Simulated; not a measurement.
Mean bond length (Å) of eight halogen compounds: PBE-D3(BJ) beside B3LYP-D3(BJ), computed with an electronic-structure code for isolated molecules in the bases named; differences from unrounded values. The eight are the first of their class met in an unordered collection, after screening for sound electronic states; none was chosen by its value. Each level has its own optimised geometry.

| molecule | basis | B3LYP-D3(BJ) |
|---|---|---|
| CH3F, SMILES CF | def2-TZVP | 1.165 |
| (1S)-2,2-difluorocyclopropan-1-ol (C₃H₄F₂O), SMILES O[C@H]1CC1(F)F | def2-SVP | 1.285 |
| C₄H₇FO, SMILES C(O/C=C\F)C | def2-SVP | 1.223 |
| C4H7FO, SMILES C[C@@]1(O)C[C@H]1F | def2-SVP | 1.257 |
| C₅H₇FO, SMILES C[C@H]1CO/C1=C\F | def2-SVP | 1.271 |
| C₄H₂Cl₃F, SMILES C=C=C(Cl)C(F)(Cl)Cl | def2-SVP | 1.445 |
| C5H7FO, SMILES C=C1C[C@@](C)(F)O1 | def2-SVP | 1.268 |
| (1S)-1-bromo-1-chloroethane (C2H4BrCl), SMILES C[C@@H](Cl)Br | def2-SVP | 1.382 |

Problem. Estimate the PBE-D3(BJ) values and say how PBE-D3(BJ) differs from B3LYP-D3(BJ) over the set. (The exact figures need the calculation; the answer reports its results.)

Solution. 
```json
[
 {"molecule": "CH3F, SMILES CF", "PBE-D3(BJ)": "1.174", "difference": "0.008"},
 {"molecule": "(1S)-2,2-difluorocyclopropan-1-ol (C₃H₄F₂O), SMILES O[C@H]1CC1(F)F", "PBE-D3(BJ)": "1.292", "difference": "0.008"},
 {"molecule": "C₄H₇FO, SMILES C(O/C=C\\F)C", "PBE-D3(BJ)": "1.230", "difference": "0.007"},
 {"molecule": "C4H7FO, SMILES C[C@@]1(O)C[C@H]1F", "PBE-D3(BJ)": "1.264", "difference": "0.007"},
 {"molecule": "C₅H₇FO, SMILES C[C@H]1CO/C1=C\\F", "PBE-D3(BJ)": "1.278", "difference": "0.007"},
 {"molecule": "C₄H₂Cl₃F, SMILES C=C=C(Cl)C(F)(Cl)Cl", "PBE-D3(BJ)": "1.450", "difference": "0.006"},
 {"molecule": "C5H7FO, SMILES C=C1C[C@@](C)(F)O1", "PBE-D3(BJ)": "1.275", "difference": "0.007"},
 {"molecule": "(1S)-1-bromo-1-chloroethane (C2H4BrCl), SMILES C[C@@H](Cl)Br", "PBE-D3(BJ)": "1.387", "difference": "0.005"}
]
```
PBE-D3(BJ) lies below B3LYP-D3(BJ) in 0 and above it in 8 of the eight; the mean signed difference is 0.007 and the largest 0.008 Å.
